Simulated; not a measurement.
Reaction (ligand exchange at a B–C bond): `B[SiH2]C(B)F` + `SBS` → `BSBS` + `B[SiH2]CF`

Isolated molecules relaxed with PBE0-D4/def2-TZVP; ΔE leaves out vibrations. CBS: MP2 limit from def2 TZ/QZ plus the TZ coupled-cluster correction, frozen cores. DFT in def2-TZVPP. One conformer a species, not always the lowest. Close contacts that the SMILES don't draw, and that count in the energies: F···B 1.87 Å in `B[SiH2]C(B)F`.

`B[SiH2]C(B)F`:

Cartesian coordinates in Å:
```
B -1.754 0.083 0.628
Si 0.123 0.790 0.830
C 0.249 -0.031 -0.956
B 1.464 -0.864 -0.686
F -1.054 -0.684 -0.929
H -2.586 0.801 0.159
H -2.092 -0.895 1.223
H 1.064 0.112 1.765
H 0.488 2.228 0.754
H 0.193 0.740 -1.720
H 1.390 -1.967 -0.237
H 2.514 -0.312 -0.833
```

`SBS`:

```xyz
6

S    -1.285    0.678    1.096
B    -0.363   -0.008   -0.267
S     1.382   -0.375   -0.157
H    -0.292    0.761    2.000
H    -0.977   -0.212   -1.266
H     1.536   -0.844   -1.405
```

`BSBS`:

```xyz
8

B    -0.140   -1.854    0.545
S     1.010   -0.494    0.657
B     0.134    0.837   -0.212
S     0.950    2.414   -0.336
H    -1.185   -1.722   -0.009
H     0.198   -2.879    1.050
H    -0.945    0.655   -0.677
H    -0.022    3.043   -1.018
```

`B[SiH2]CF`:

```xyz
10

B    -0.827    0.487    1.601
Si   -0.607    0.089   -0.358
C     1.163   -0.428   -0.804
F     1.286   -0.700   -2.163
H    -1.894    0.834    2.013
H     0.062    0.392    2.397
H    -0.975    1.298   -1.149
H    -1.544   -1.008   -0.737
H     1.878    0.363   -0.550
H     1.459   -1.327   -0.250
```

| level | ΔE (kcal/mol) |
| --- | --- |
| ωB97X-V | -12.7 |
| HF/def2-TZVPP | -24.3 |
| MP2/def2-QZVPP | -13.6 |
| CCSD/CBS(def2) | -15.4 |

What does CCSD(T)/CBS give? (An estimate is asked.)

The calculation gave: -13.7 kcal/mol. The listed levels differ from it by 1.0, -10.6, 0.1, -1.7 kcal/mol.

Largest T1 diagnostic among the species: 0.015.

From PBE to PBE0 (25 % exact exchange), in def2-TZVPP and without D4, ΔE moves by −2.6 kcal/mol. In def2-TZVPP, CCSD(T) changes the Hartree–Fock value by +11.0 kcal/mol (the triples alone add +1.8 kcal/mol) and MP2 changes it by +10.9 kcal/mol. The D4 term adds +1.3 kcal/mol with B3LYP and +0.7 kcal/mol with PBE0; it sums over pairs of atoms, weighted by their polarisabilities, and B3LYP, whose exchange is more repulsive, gets the larger term.

B3LYP here is the variant with VWN-RPA as its local correlation; programs differ in this.

CCSD(T)/CBS has its own doubt, a few kJ/mol and more with outer-core shells, so smaller differences from it don't rank the levels.

Wall-clock times of runs on species here (6 to 12 atoms): PBE0-D4/def2-TZVPP single point (4 runs), 2.2 to 3.1 s each on 2 to 4 threads; wB97X-V/def2-TZVPP single point (4 runs), 5.5 to 9 s each on 2 to 4 threads; MP2/def2-QZVPP single point (4 runs), 11 to 21 s each on 2 to 4 threads; PBE0-D4/def2-TZVP relaxation (4 runs), 16 to 60 s each on 2 to 4 threads; CCSD(T)/def2-TZVPP single point (4 runs), 14 s to 2.1 min each on 2 to 4 threads; PBE0-D4/def2-TZVP vibrational analysis (3 runs), 46 s to 1.9 min each on 2 threads. They ran on Arm Neoverse V2 or Intel Xeon Platinum 8124M (where recorded). Some hosts were shared with other jobs. The program was a development build.
